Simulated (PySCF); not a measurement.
Geometry:
```tsv
atom	x (Å)	y (Å)	z (Å)
Zr1	0.451	0.228	0.255
N2	0.712	0.925	2.162
H3	1.401	0.588	2.831
H4	0.118	1.602	2.635
N5	2.239	0.489	-0.715
H6	2.620	-0.103	-1.450
H7	2.878	1.268	-0.577
O8	-0.981	1.299	-0.483
C9	-1.858	1.982	-1.301
H10	-1.335	2.738	-1.916
H11	-2.625	2.510	-0.705
H12	-2.387	1.297	-1.989
O13	0.073	-1.665	0.136
C14	-0.260	-2.998	0.267
H15	0.493	-3.546	0.862
H16	-0.328	-3.491	-0.721
H17	-1.238	-3.123	0.768
```

Method: shieldings: GIAO KT2/pcSseg-1 (def2-TZVP on Zr), geometry from PBE0-D3(BJ)/def2-SVP, in PySCF 2.14.0 with density-fitted response routines (scalar relativity only through the core potential, rapidly exchanging positions averaged, one computed conformer, isolated molecule).

Chemical shifts δ = σref − σ; TMS for ¹³C (σref 183.22), ¹H (σref 31.18); ¹⁵N (σref 264.30) vs NH3; ¹⁷O (σref 330.66) against H2O, all at this level.

```tsv
atoms	nucleus	count	δ (ppm)
C9/C14	¹³C	2	63.6
H3/H4/H6/H7	¹H	4	3.63
O8/O13	¹⁷O	2	200.8
H10/H11/H12/H15/H16/H17	¹H	6	?
N2/N5	¹⁵N	2	?
```

Question: Complete the table.

Answer: 
- H10/H11/H12/H15/H16/H17: 4.23 ppm, hydrogen on a carbon bonded to O
- N2/N5: 127.8 ppm, nitrogen bonded to Zr, 2 H

Zr is described by an effective core potential, so it has no shielding of its own here; spin–orbit effects on the atoms bonded to it, which can be large, are absent, and the values of these neighbours are rough. OH/NH shifts are gas-phase values; hydrogen bonding in solution moves them, usually downfield. Shifts are as computed, not scaled to solution data. Of 1211 compounds with measured shifts, 218 miss one by over three times the rms of a fit or turn the order of signals round; such compounds aren't used in these exercises. Experimental scales use liquid or dissolved standards, which lie at an offset from isolated NH3 (liquid NH3: subtract about 20 ppm) and H2O (liquid H2O: subtract about 36 ppm).

Run time: the KT2/pcSseg-1 Zr:def2-TZVP NMR shielding run behind this (17 atoms in its input) took 1.9 min (wall time) on one thread of AMD EPYC, with a peak memory of 1.1 GiB. The host was shared, so the time is rough.
